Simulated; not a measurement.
All-electron atom: Pd3+ in [Ar] 3d10 4s2 4p4 4d9 (not the ground configuration).

All-electron calculation, scalar-relativistic Kohn-Sham, r2SCAN, spin-polarised, spherical densities, finite nucleus; open shells are filled with parallel spins first (spin-orbit coupling, left out, can overturn this in heavy ions); meta-GGA in the generalised Kohn-Sham scheme; Fermi nuclear charge, rms radius 4.5318 fm. Program: a radial shooting solver on a logarithmic mesh with Libxc functionals.

Energy parts (eV):
total: -137157.349
kinetic: 142271.706
electron-nucleus: -329524.835
Hartree: 53980.596
exchange-correlation: -3884.816

Orbitals (lengths in bohr, moments of r in powers of bohr; <r^-3> diverges for s and p1/2):
orbital,occ.,eigenvalue (eV),<1/r>,<r^4>,<r^2>,<r^-3>
1s up,1,-24264.30,48.23,4.892e-06,0.001372,-
1s down,1,-24263.59,48.23,4.892e-06,0.001372,-
2s up,1,-3596.937,10.96,0.0008751,0.02254,-
2s down,1,-3596.403,10.96,0.0008747,0.02254,-
2p up,3,-3227.235,10.58,0.0006282,0.01777,3506
2p down,3,-3226.439,10.58,0.0006281,0.01777,3506
3s up,1,-692.8666,3.842,0.04118,0.1637,-
3s down,1,-692.3594,3.839,0.04109,0.1637,-
3p up,3,-570.3165,3.654,0.04442,0.1659,621.4
3p down,3,-569.6365,3.651,0.04426,0.1658,620.3
3d up,5,-376.0945,3.420,0.04380,0.1524,84.14
3d down,5,-375.1992,3.419,0.04346,0.1521,84.11
4s up,1,-133.7503,1.468,1.444,0.9862,-
4s down,1,-129.0107,1.465,1.480,0.9954,-
4p up,3,-97.8859,1.331,2.114,1.172,103.2
4p down,1,-93.4676,1.322,2.212,1.194,101.9
4d up,5,-45.4544,1.051,5.970,1.854,9.577
4d down,4,-42.0941,1.023,6.928,1.977,9.048
5s up,0,-30.5295,0.5567,55.05,6.142,-
5s down,0,-29.9478,0.5449,58.78,6.356,-
5p up,0,-22.6546,0.4670,106.9,8.515,13.55
5p down,0,-22.3523,0.4592,113.0,8.766,13.09

The highest occupied level is 4d down at -42.094 eV. The electron density at the nucleus is 1.359e+05 e/bohr^3 (large components only). The density falls to 0.001 e/bohr^3 at r = 3.12 bohr.

The calculation behind this took 0.2 s of wall time on one thread (processor not recorded).
